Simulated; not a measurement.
# Ligand exchange: HI + GaH2(SH) → H2S + GaH2I

Species: HI (hydrogen iodide), singlet; GaH2(SH), singlet; H2S (hydrogen sulfide) `S`, singlet; GaH2I `[GaH2][I]`, singlet. The partners trade I for SH: H–I and Ga–SH bonds give way to H–SH and Ga–I.

Shapes, held fixed at every level: PBE0-D4/def2-TZVP. Programs: an electronic-structure code. The zero-point and thermal change to 298 K, harmonic and unscaled (PBE0-D4/def2-TZVP), is +2.8 kJ/mol.

```json
{"level": "PBE-D4/def2-TZVPP", "kind": "GGA", "ΔH(298 K) (kJ/mol)": "-31.3", "less CCSD(T)/def2-TZVPP": "+2.0", "core time (sum over the molecules)": "6.7 s"}
{"level": "r2SCAN-D4/def2-TZVPP", "kind": "meta-GGA", "ΔH(298 K) (kJ/mol)": "-33.2", "less CCSD(T)/def2-TZVPP": "+0.1", "core time (sum over the molecules)": "12 s"}
{"level": "PBE0-D4/def2-TZVPP", "kind": "global hybrid", "ΔH(298 K) (kJ/mol)": "-35.4", "less CCSD(T)/def2-TZVPP": "-2.1", "core time (sum over the molecules)": "6.4 s"}
{"level": "MP2/def2-SVP", "kind": "perturbation theory", "ΔH(298 K) (kJ/mol)": "-36.7", "less CCSD(T)/def2-TZVPP": "-3.4", "core time (sum over the molecules)": "–"}
{"level": "CCSD(T)/def2-SVP", "kind": "coupled cluster or CI", "ΔH(298 K) (kJ/mol)": "-33.9", "less CCSD(T)/def2-TZVPP": "-0.6", "core time (sum over the molecules)": "6.3 s"}
{"level": "CCSD/def2-SVP", "kind": "coupled cluster or CI", "ΔH(298 K) (kJ/mol)": "-35.7", "less CCSD(T)/def2-TZVPP": "-2.4", "core time (sum over the molecules)": "–"}
{"level": "CCSD(T)/def2-TZVPP", "kind": "coupled cluster or CI", "ΔH(298 K) (kJ/mol)": "-33.3", "less CCSD(T)/def2-TZVPP": "0.0", "core time (sum over the molecules)": "43 s"}
```

The highest level, CCSD(T)/def2-TZVPP, gives ΔH(298 K) = -33.3 kJ/mol; the levels span -36.7 to -31.3. The column of differences is taken from that level and isn't an error. No measured value is set beside it here. For atoms past krypton def2 sets carry core potentials with scalar relativity. Relativity is left out for Ga unless named. Correlated rows may include outer-core shells of Ga, I, which these sets cover unevenly. Core time is wall time times threads, on shared x86 and Arm servers, and rough.

Wall time of the runs with 2 to 5 atoms in the input: CCSD(T)/def2-SVP single point (4 runs), 0.15 to 1.8 s each; PBE0-D4/def2-TZVPP single point (4 runs), 0.25 to 1.5 s each; PBE-D4/def2-TZVPP single point (4 runs), 0.2 to 1.4 s each; r2SCAN-D4/def2-TZVPP single point (4 runs), 0.45 to 2.9 s each; CCSD(T)/def2-TZVPP single point (4 runs), 0.3 to 11 s each; PBE0-D4/def2-TZVP vibrational analysis (4 runs), 2.9 to 30 s each. They ran on 2 threads (processor not recorded). Each time covers all that its run computed. The program was a development build.
